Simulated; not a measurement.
Values are calculated unless marked as measured or tabulated.
Q: The table gives one normalised radial function P(r) = r R(r) (large component) of U39+ in [Kr] 4d10 4f7 (r in bohr). Code: a radial shooting solver on a logarithmic mesh with Libxc functionals. Model: Dirac Kohn-Sham, BLYP, spin-unpolarised, spherical densities, finite nucleus; open shells fill j = l - 1/2 first; Fermi nuclear charge, rms radius 5.8571 fm.

| r | P |
|---|---|
| 0.001831 | 0.0000 |
| 0.002064 | 0.0000 |
| 0.002327 | 0.0000 |
| 0.002624 | 0.0000 |
| 0.002958 | 0.0000 |
| 0.003336 | 0.0000 |
| 0.003761 | 0.0000 |
| 0.00424 | 0.0000 |
| 0.004781 | 0.0000 |
| 0.005434 | 0.0000 |
| 0.006127 | 0.0001 |
| 0.006908 | 0.0001 |
| 0.007788 | 0.0001 |
| 0.008781 | 0.0002 |
| 0.009901 | 0.0004 |
| 0.01116 | 0.0006 |
| 0.01259 | 0.0009 |
| 0.01419 | 0.0014 |
| 0.016 | 0.0021 |
| 0.01804 | 0.0033 |
| 0.02034 | 0.0050 |
| 0.02293 | 0.0076 |
| 0.02607 | 0.0118 |
| 0.02939 | 0.0177 |
| 0.03314 | 0.0264 |
| 0.03736 | 0.0389 |
| 0.04212 | 0.0567 |
| 0.0475 | 0.0819 |
| 0.05355 | 0.1167 |
| 0.06038 | 0.1643 |
| 0.06808 | 0.2278 |
| 0.07676 | 0.3108 |
| 0.08654 | 0.4166 |
| 0.09758 | 0.5478 |
| 0.11 | 0.7052 |
| 0.125 | 0.8998 |
| 0.141 | 1.1015 |
| 0.159 | 1.3114 |
| 0.1792 | 1.5146 |
| 0.2021 | 1.6925 |
| 0.2278 | 1.8248 |
| 0.2569 | 1.8920 |
| 0.2896 | 1.8793 |
| 0.3266 | 1.7811 |
| 0.3682 | 1.6032 |
| 0.4151 | 1.3634 |
| 0.4681 | 1.0880 |
| 0.532 | 0.7902 |
| 0.5998 | 0.5382 |
| 0.6763 | 0.3342 |
| 0.7625 | 0.1871 |
| 0.8597 | 0.0933 |
| 0.9694 | 0.0409 |
| 1.093 | 0.0154 |

Which n and l does it have? It may be an empty orbital.

A: n = 4, l = 3: the number of nodes gives n - l - 1 = 0, the rise at small r points to l (this Dirac orbital starts outside the nucleus as r^gamma with gamma = sqrt((l + 1)^2 - (Z/c)^2) = 3.94; the j = 7/2 orbital of l + 1 starts with the same power, but with a smaller coefficient, and then steepens), and the extent must fit the shell. The curve is that of 4f7/2; the two j differ most near the nucleus, where j = l - 1/2 has the larger amplitude, and in heavy atoms j = l - 1/2 is also the more compact. 4f7/2: eigenvalue -1722.2 eV, 0 radial nodes, <r> = 0.316 bohr, 90 % of the charge inside 0.476 bohr.

Cost: the calculation behind this needed 0.1 s of wall time on one thread (processor not recorded).
